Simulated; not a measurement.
Reaction (substitution at a C–C bond): `CCC=O` + `[NH2][Al]([F])[Br]` → `C[NH][Al]([F])[Br]` + acetaldehyde

Gas-phase electronic energies from the program, PBE0-D4/def2-TZVP geometries. CCSD(T)/CBS is the MP2 limit (def2-TZVPP, def2-QZVPP) plus CCSD(T) − MP2 in def2-TZVPP, frozen cores. This one scheme is used for every species. DFT in def2-TZVPP. For Br outer-core shells are correlated without core-valence functions, which leaves a few kJ/mol of doubt a bond. Scalar relativity is left out up to krypton. One conformer a species, not always the lowest.

```
             species  BHLYP energy (Eh)
             `CCC=O`         -193.10614
`[NH2][Al]([F])[Br]`        -2972.58581
`C[NH][Al]([F])[Br]`        -3011.87260
              `CC=O`         -153.80491
```

Problem. Work out ΔE.

Solution. ΔE = (-3011.87260) + (-153.80491) − (-193.10614) − (-2972.58581) = 0.01444 Eh = +37.9 kJ/mol. CCSD(T)/CBS gives +42.1 kJ/mol.

Problem. What do rigid-rotor, harmonic-oscillator terms from PBE0-D4/def2-TZVP frequencies (298.15 K, 1 bar) make of the CCSD(T)/CBS value? (Estimate.)

Solution. The program gave: ΔZPE = -0.2 kJ/mol, ΔH = +42.5 kJ/mol, ΔS = 1 J/(mol·K), ΔG = +42.3 kJ/mol.

Largest T1 diagnostic among the species: 0.014.

Leaving LDA and LC-ωPBE aside and taking each functional with its dispersion term where it has one, the values, not all of them listed here, spread over 7.2 kJ/mol, from BLYP-D4 to PBE-QIDH. From BLYP to BHLYP (50 % exact exchange), in def2-TZVPP and without D4, ΔE moves by +4.3 kJ/mol. At CCSD(T), def2-SVP lies −8.9 kJ/mol from the extrapolated value and def2-TZVPP −1.8 kJ/mol.

Wall times of runs on species here (6 to 10 atoms): LC-wPBE/def2-TZVPP single point (3 runs), 0.8 to 3.4 s each on 4 threads; PBE0-D4/def2-TZVPP single point (4 runs), 0.75 to 2.8 s each on 2 to 4 threads; PBE0-D4/def2-TZVP relaxation (4 runs), 11 to 30 s each on 2 to 4 threads; PBE0-D4/def2-TZVP vibrational analysis (4 runs), 21 s to 3 min each on 2 to 4 threads. They ran on various AMD EPYC and Arm Neoverse processors (where recorded). Some hosts were shared with other jobs. The program was a development build.
